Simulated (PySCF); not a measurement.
# Structure from NMR data

An unknown has the formula C6H9NO2Si. Its calculated NMR data are:

¹H NMR (600 MHz, computed): δ 5.82 (m, 1H), 5.80 (m, 1H), 5.72 (m, 1H), 5.42 (d, 1H), 4.95 (d, 1H), 4.84 (d, 1H), 2.43 (s, 3H).

¹³C{¹H} NMR (computed): δ 216.2 (C), 147.2 (CH), 127.5 (CH2), 127.1 (C), 84.2 (CH), 25.6 (CH3).

[PySCF 2.14: GFN2-xTB geometry; GIAO PBE0/pcSseg-1 shieldings; non-relativistic; one conformer; rapidly exchanging positions averaged; no solvent]

Scale: ¹H (31.72 ppm), ¹³C (186.93 ppm) against TMS (reference shieldings calculated alike).

Question: Deduce the structure.

Answer: 
- Rings plus π bonds: 4 (no ring in the answer).
- 6 carbon signals for 6 carbons: no two carbons are equivalent.
- Carbon types of the structure: 2 × C, 2 × CH, 1 × CH2, 1 × CH3, leaving 2 H on heteroatoms.
- δC 216.2: ketone carbonyl carbon; low-lying n→π* states of the double bond to the heteroatom give a large paramagnetic term (-287 ppm).
- δC 147.2: alkene CH; as expected for a trigonal carbon in a double bond.
- δC 127.5: terminal =CH2 carbon; as expected for a trigonal carbon in a double bond.
- δC 127.1: nitrile carbon; C≡N carbons fall here, among the sp2 signals but without a proton.
- δC 84.2: sp3 CH bonded to O, α to a carbonyl; the inductive effect lowers its shielding.
- δC 25.6: methyl carbon α to a carbonyl; the adjacent C=O deshields it moderately.
- δH 5.82, 5.72: hydrogen on a terminal =CH2 carbon; a vinylic proton, deshielded by the sp2 carbon and the C=C anisotropy.

Structure: SMILES C([C@H](C=C)O[SiH2]C#N)(C)=O.

The data come from this structure; uniqueness wasn't tested.

Shifts are as computed. Against solution values, carbons near 30 ppm lie about +3 ppm off and those near 130 ppm about +5 ppm. Of 1211 compounds with measured shifts, 218 miss one by over three times the rms of a fit or turn the order of signals round; such compounds aren't used in these exercises. Multiplicities follow the n + 1 count of equivalent neighbours, as no J values were calculated; m marks all less simple cases, F and P coupling included.

Time and hardware: the PBE0/pcSseg-1 NMR shielding run behind this (19 atoms in its input) took 1.8 min on one thread of Arm Neoverse N1, with a peak memory of 1 GiB. The host was shared with other jobs, which can slow a run.
